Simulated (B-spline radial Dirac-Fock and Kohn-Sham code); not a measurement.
# 4f5/2 photoionisation of Rn⁵⁺ near threshold

System: the Rn⁵⁺ ion in the configuration [Xe] 4f14 5d10 6s2 6p1. The computed 4f5/2 threshold is 296.3 eV; without correlation, outer thresholds are uncertain by 1 to 2 eV. With an open shell the threshold is an average over the terms of the final ion.

Input of the calculation (task.json; shells as n, l, electrons):

```json
{"items": [{
  "Z": 86,
  "q": 5,
  "cfg": [[1, 0, 2], [2, 0, 2], [2, 1, 6], [3, 0, 2], [3, 1, 6], [3, 2, 10], [4, 0, 2], [4, 1, 6], [4, 2, 10], [4, 3, 14], [5, 0, 2], [5, 1, 6], [5, 2, 10], [6, 0, 2], [6, 1, 1]],
  "A": 222,
  "rrms": 5.6915,
  "do": ["binding", "quiet", "photo", "scan"],
  "hv": [25.3, 53.4, 79.5, 125.0, 181.0, 217.0, 311.0, 317.0, 437.0, 451.0, 617.0, 836.0, 845.0, 1720.0, 1830.0, 3140.0, 8870.0, 17500.0, 34100.0, 34900.0, 65300.0, 101000.0, 110000.0, 143000.0]
}]}
```

Launch: `python xray_run.py task.json out`

Level of theory: a relativistic central-field model (Hartree-Slater potential of the initial state, Latter tail, multipole expansion of the photon field, Dirac-Fock thresholds); a radial atomic solver. Interchannel coupling and autoionising resonances are not included, so magnitudes near threshold are approximate.

```
kinetic energy (eV)  σ (Mb)     β
                1.5   0.370  1.61
                1.9   0.376  1.64
                2.3   0.384  1.67
                2.9   0.393  1.69
                3.7   0.405  1.72
                4.6   0.421  1.73
                5.7   0.440  1.74
                7.2   0.465  1.73
                9.0   0.496  1.71
               11.2   0.536  1.66
               14.0   0.586  1.59
               17.5   0.649  1.49
               21.9   0.728  1.36
               27.4   0.824  1.21
               34.2   0.940  1.04
               42.8    1.08  0.86
               53.5    1.24  0.70
               66.9    1.42  0.55
               83.7    1.61  0.44
              104.7    1.77  0.36
              130.9    1.87  0.32
              163.6    1.88  0.32
              204.6    1.80  0.35
              255.8    1.65  0.41
              319.9    1.43  0.49
              400.0    1.17  0.58
```

The cross section shows no minimum in this range. Its largest value, 1.88 Mb, lies 164 eV above threshold, delayed by the centrifugal barrier of the l+1 channel. β ranges from 0.32 (at 163.6 eV) to 1.74.

Run: 6.9 s of CPU time on 1 thread of Intel(R) Xeon(R) Platinum 8488C (shared host), peak memory 0.44 GiB.
